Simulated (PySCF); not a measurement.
CH2Cl, charge +1, singlet, at a GFN2-xTB geometry (a state made from the parent by changing its charge); PySCF with HF/6-311G**.

PySCF was given this input:
```python
from pyscf import gto, scf

mol = gto.Mole()
mol.atom = '''
    C    -1.02179729    0.00441857   -0.05802083
    Cl    0.54796997   -0.00236959    0.03111544
    H    -1.58802518    0.94412265   -0.09525762
    H    -1.59668052   -0.93035099   -0.08557986
'''
mol.basis = '6-311g**'
mol.charge = 1
mol.verbose = 4
mol.build()

mf = scf.RHF(mol)
mf.kernel()
```

Write the output that PySCF gives for this input, abridged.


```
PySCF version 2.14.0

[INPUT] verbose = 4
[INPUT] num. atoms = 4
[INPUT] num. electrons = 24
[INPUT] charge = 1
[INPUT] spin (= nelec alpha-beta = 2S) = 0
[INPUT] symmetry False subgroup None
[INPUT] Mole.unit = angstrom
[INPUT] Symbol           X                Y                Z      unit          X                Y                Z       unit  Magmom
[INPUT]  1 C     -1.021797290000   0.004418570000  -0.058020830000 AA   -1.930917032923   0.008349887162  -0.109643478220 Bohr   0.0
[INPUT]  2 Cl     0.547969970000  -0.002369590000   0.031115440000 AA    1.035513167786  -0.004477876128   0.058799659845 Bohr   0.0
[INPUT]  3 H     -1.588025180000   0.944122650000  -0.095257620000 AA   -3.000932669113   1.784133236499  -0.180010813078 Bohr   0.0
[INPUT]  4 H     -1.596680520000  -0.930350990000  -0.085579860000 AA   -3.017288891228  -1.758108570818  -0.161722497179 Bohr   0.0

nuclear repulsion = 48.0859612546249
number of shells = 28
number of NR pGTOs = 95
number of NR cGTOs = 56
basis = 6-311g**
ecp = {}

******** <class 'pyscf.scf.hf.RHF'> ********
method = RHF
initial guess = minao
damping factor = 0
level_shift factor = 0
DIIS = <class 'pyscf.scf.diis.CDIIS'>
diis_start_cycle = 1
diis_space = 8
diis_damp = 0
SCF conv_tol = 1e-09
SCF conv_tol_grad = None
SCF max_cycles = 50
direct_scf = True
direct_scf_tol = 1e-13
Set gradient conv threshold to 3.16228e-05
Initial guess from minao.
init E= -498.745269745917
  HOMO = -0.354652119035248  LUMO = -0.0777180092786378  gap/eV = 7.53576
cycle= 1 E= -498.070693425659  delta_E= 0.675  |g|= 0.585  |ddm|= 1.49
  HOMO = -0.773483216902501  LUMO = -0.375931054358063  gap/eV = 10.81795
cycle= 2 E= -498.15434221352  delta_E= -0.0836  |g|= 0.348  |ddm|= 0.708
  HOMO = -0.757987041495178  LUMO = -0.26514726390712  gap/eV = 13.41085
cycle= 3 E= -498.183445933906  delta_E= -0.0291  |g|= 0.0485  |ddm|= 0.277
  HOMO = -0.737897017329421  LUMO = -0.249183789188609  gap/eV = 13.29856
cycle= 4 E= -498.184170254585  delta_E= -0.000724  |g|= 0.0141  |ddm|= 0.0684
  HOMO = -0.741055222306969  LUMO = -0.248686738317554  gap/eV = 13.39803
cycle= 5 E= -498.18425716221  delta_E= -8.69e-05  |g|= 0.00376  |ddm|= 0.021
  HOMO = -0.741253746381762  LUMO = -0.249129004289592  gap/eV = 13.39140
cycle= 6 E= -498.184268982611  delta_E= -1.18e-05  |g|= 0.00135  |ddm|= 0.00776
  HOMO = -0.74113638381376  LUMO = -0.249064819301477  gap/eV = 13.38995
cycle= 7 E= -498.184271001661  delta_E= -2.02e-06  |g|= 0.000355  |ddm|= 0.00354
  HOMO = -0.74108463349444  LUMO = -0.249061648604711  gap/eV = 13.38863
cycle= 8 E= -498.184271142324  delta_E= -1.41e-07  |g|= 7.86e-05  |ddm|= 0.00101
  HOMO = -0.741071650817675  LUMO = -0.249062591213351  gap/eV = 13.38825
cycle= 9 E= -498.184271146966  delta_E= -4.64e-09  |g|= 1.59e-05  |ddm|= 0.000195
  HOMO = -0.741068461663889  LUMO = -0.249062800976239  gap/eV = 13.38816
cycle= 10 E= -498.184271147143  delta_E= -1.77e-10  |g|= 2.02e-06  |ddm|= 4.11e-05
  HOMO = -0.741068783181912  LUMO = -0.249062984266252  gap/eV = 13.38816
Extra cycle  E= -498.184271147143  delta_E= -4.55e-13  |g|= 7.79e-07  |ddm|= 3.25e-06
converged SCF energy = -498.184271147143
```
